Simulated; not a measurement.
A set of 12 reactions (substitution), with CCSD(T)/CBS values in kJ/mol:

```csv
reaction,ΔE
`CO[SiH2]N[SiH2]Cl` + `C=C(N)O` → `C=C(N)OC` + `O[SiH2]N[SiH2]Cl`,-13.2
`B/N=C\Cl` + H–F → `BN=CF` + HCl,5.0
`C[SiH](S)Cl` + `NCCN` → `CNCCN` + `S[SiH2]Cl`,78.1
`C[O][W](=[O])([F])=[S]` + `C[O][Ga]([OH])[SH]` → `C[O][Ga]([SH])[O]C` + `[O]=[W]([OH])([F])=[S]`,22.1
`C[CH2][AlH][O][SiH3]` + `[CH3][Al]([F])[SH]` → `C[S][Al]([CH3])[F]` + `[CH3][AlH][O][SiH3]`,5.2
`OC(O)O` + HI → `OC(O)I` + H₂O,11.1
`CS[Si](F)(Cl)Cl` + `C=C(O)Br` → `C=C(Br)OC` + `F[Si](S)(Cl)Cl`,33.2
`C#[C][SnH2][C]#C` + `OCS` → `C#CSCO` + `C#[C][SnH3]`,41.8
`O[SiH]1C=C1[SiH3]` + H₂S → `O[SiH]1C=C1S` + SiH₄,33.0
`C[SiH](F)F` + `C[NH][In]([Cl])[Cl]` → `C[N](C)[In]([Cl])[Cl]` + `F[SiH2]F`,81.6
`O=C[NH][SnH2][OH]` + `O=CO` → `O=COC=O` + `[NH2][SnH2][OH]`,103.7
`C[O][W](=[O])([F])=[S]` + `C=C1C=C1O` → `C=C1C=C1OC` + `[O]=[W]([OH])([F])=[S]`,2.5
```

Program: an electronic-structure code. Geometries: PBE0-D4/def2-TZVP. ΔE: electronic, gas phase. CBS: MP2 limit from def2 TZ/QZ plus the TZ coupled-cluster correction, frozen cores. This one scheme is used for every species. Functionals use def2-TZVPP. B3LYP here is the variant with VWN-RPA as its local correlation; programs differ in this. def2 core potentials past Kr. For Br, Ga, I, In, Sn, W outer-core shells are correlated without core-valence functions, which leaves a few kJ/mol of doubt a bond. Scalar relativity is left out up to krypton. Each species was taken in one conformer, which may not be the lowest.

Task: Give the mean, mean absolute and largest difference (level minus CCSD(T)/CBS, kJ/mol) for: PBE-D4, r2SCAN-D4, ωB97X-V, ωB97M-V, r2SCAN, PBE0, B3LYP, CCSD/def2-TZVPP, CCSD(T)/def2-TZVPP, HF/def2-QZVPP, MP2/def2-QZVPP, HF/CBS(def2), MP2/CBS(def2), CCSD/CBS(def2). (Best estimate.)

Result: The calculation gave: 
```csv
level,mean,mean absolute,largest
PBE-D4,-3.7,5.7,-30.3
r2SCAN-D4,-2.2,5.9,-24.2
ωB97X-V,-1.5,5.1,16.7
ωB97M-V,-0.4,4.3,13.4
r2SCAN,-2.3,6.0,-23.9
PBE0,-1.7,5.8,-21.4
B3LYP,-3.1,6.3,-17.8
CCSD/def2-TZVPP,0.2,4.0,16.6
CCSD(T)/def2-TZVPP,-0.4,3.0,11.3
HF/def2-QZVPP,0.1,8.7,34.3
MP2/def2-QZVPP,0.3,3.0,6.2
HF/CBS(def2),0.1,8.7,34.1
MP2/CBS(def2),0.5,3.9,-10.4
CCSD/CBS(def2),0.6,1.8,5.3
```

The largest T1 diagnostic in the set is 0.023, for `[O]=[W]([OH])([F])=[S]` (customary mark 0.02).

CCSD(T)/CBS is a level of theory with its own doubt, and the functionals carry their triple-zeta basis error, so these figures describe this set and don't rank the functionals.

Wall times of runs on species here (2 to 15 atoms): PBE-D4/def2-TZVPP single point (46 runs), 0.2 to 6 s each on 2 to 4 threads, plus one NVIDIA H100 GPU for 3 of the runs; B97M-V/def2-TZVPP single point (37 runs), 0.45 to 25 s each on 2 to 4 threads, plus one NVIDIA H100 GPU for one of the runs; MP2/def2-QZVPP single point (36 runs), 4.2 to 39 s each on 2 to 4 threads, plus one NVIDIA H100 GPU for 4 of the runs; PBE0-D4/def2-TZVP vibrational analysis (36 runs), 0.8 s to 3.6 min each on 2 to 4 threads, plus one NVIDIA H100 GPU for one of the runs. They ran on various AMD EPYC, Arm Neoverse and Intel Xeon processors (where recorded). Some hosts and some GPUs were shared with other jobs. The program was a development build.
